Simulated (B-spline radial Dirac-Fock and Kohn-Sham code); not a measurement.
## EELS cross sections of the Db M1 (3s) edge

System: atomic dubnium in the configuration [Rn] 5f14 6d3 7s2 (predicted ground configuration). Level of theory: the first Born approximation with generalised oscillator strengths from a Dirac-Hartree-Slater potential (longitudinal and transverse terms; continuum final states only, so no white lines or fine structure); a radial B-spline solver. The edge is taken at 8426.1 eV (orbital energy of the model).

The run's input, task.json:

```json
{"items": [{
  "Z": 105,
  "q": 0,
  "cfg": [[1, 0, 2], [2, 0, 2], [2, 1, 6], [3, 0, 2], [3, 1, 6], [3, 2, 10], [4, 0, 2], [4, 1, 6], [4, 2, 10], [4, 3, 14], [5, 0, 2], [5, 1, 6], [5, 2, 10], [5, 3, 14], [6, 0, 2], [6, 1, 6], [6, 2, 3], [7, 0, 2]],
  "A": 268,
  "rrms": 5.9599,
  "do": "eels",
  "beams": [[60, 5], [60, 20], [80, 5], [80, 10], [100, 5], [100, 50], [100, 100], [120, 5], [120, 50], [200, 10], [200, 20], [200, 50], [200, 100], [300, 50]]
}]}
```

Command: `python xray2_run.py task.json out`

Edge shape dσ/dE in barn per eV:

| E − edge (eV) | 200 kV, 10 mrad | 200 kV, 50 mrad | 300 kV, 50 mrad |
| --- | --- | --- | --- |
| 1 | 0.000673 | 0.00781 | 0.00904 |
| 3 | 0.000650 | 0.00760 | 0.00882 |
| 6 | 0.000628 | 0.00743 | 0.00864 |
| 10 | 0.000613 | 0.00734 | 0.00857 |
| 15 | 0.000605 | 0.00734 | 0.00859 |
| 20 | 0.000604 | 0.00736 | 0.00864 |
| 30 | 0.000605 | 0.00739 | 0.00869 |
| 40 | 0.000607 | 0.00740 | 0.00870 |
| 50 | 0.000605 | 0.00737 | 0.00868 |
| 65 | 0.000599 | 0.00732 | 0.00862 |
| 80 | 0.000593 | 0.00727 | 0.00857 |
| 100 | 0.000588 | 0.00722 | 0.00851 |
| 125 | 0.000582 | 0.00716 | 0.00845 |
| 150 | 0.000574 | 0.00709 | 0.00837 |
| 200 | 0.000560 | 0.00696 | 0.00822 |
| 250 | 0.000547 | 0.00682 | 0.00808 |
| 300 | 0.000534 | 0.00669 | 0.00793 |

For the first setting the maximum lies 1 eV above the edge. The intensity 300 eV above the edge is 79 % of the maximum.

Values without a named source are computed, but for edge energies of neutral atoms, which are taken from tables.
